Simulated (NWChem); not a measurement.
```json
[
 {"": "A", "SMILES": "[MgH][SeH]", "formula": "MgH2Se", "geometry optimised at": "PBE0/def2-SVP"},
 {"": "B", "SMILES": "B(Cl)(O)N", "formula": "BNH3OCl", "geometry optimised at": "PBE0/def2-SVP"},
 {"": "C", "SMILES": "[SeH]S", "formula": "H2SeS", "geometry optimised at": "PBE0/def2-SVP"},
 {"": "D", "SMILES": "[NH2][Ga]([OH])[Cl]", "formula": "GaNH3OCl", "geometry optimised at": "PBE0/def2-SVP"}
]
```

Problem. Rank by lowest singlet excitation energy, lowest first, as NWChem gives it at PBE0/def2-SVPD, TDA. Flexible species stand in one conformer each, which need not be the lowest.

Solution. C (4.07 eV), A (4.57 eV), D (5.50 eV), B (6.97 eV)
